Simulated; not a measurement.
Correlation energies from several functionals, in hartree. Species: Bi4+ [Xe] 4f14 5d10 6s1; Tc2+ [Kr] 4d5; K [Ar] 4s1; Pd [Kr] 4d10; Fe3+ [Ar] 3d5. Method: non-relativistic Kohn-Sham, exchange-only LDA, spin-polarised, spherical densities, point nucleus; computed with a radial shooting solver on a logarithmic mesh with Libxc functionals. Every spin shell is full or empty, so the densities are truly spherical. Functionals are evaluated on that one density, not self-consistently.

functional     Bi4+     Tc2+         K       Pd     Fe3+
PW92        -8.4669  -3.8566   -1.4867  -4.3376  -2.0214
VWN5        -8.5014  -3.8745   -1.4936  -4.3566  -2.0316
Wigner      -4.2915  -2.0890  -0.94673  -2.4549  -1.1356
Chachiyo    -8.3778  -3.7998   -1.4606  -4.2783  -1.9825
PBE         -4.9781  -2.1034  -0.72852  -2.4092  -1.0244
PBEsol      -5.5658  -2.3911  -0.84717  -2.7306  -1.1794
LYP         -4.3754  -2.0246  -0.78070  -2.3141  -1.0522
P86         -5.5860  -2.3822  -0.83164  -2.7305  -1.1597
TPSS        -4.9744  -2.1033  -0.73126  -2.4110  -1.0283
r2SCAN      -5.0075  -2.1126  -0.72849  -2.4311  -1.0257

Time and hardware: 5 timed runs behind this took 0.15 to 0.3 s of wall time each (median 0.19 s), on one thread (processor not recorded).
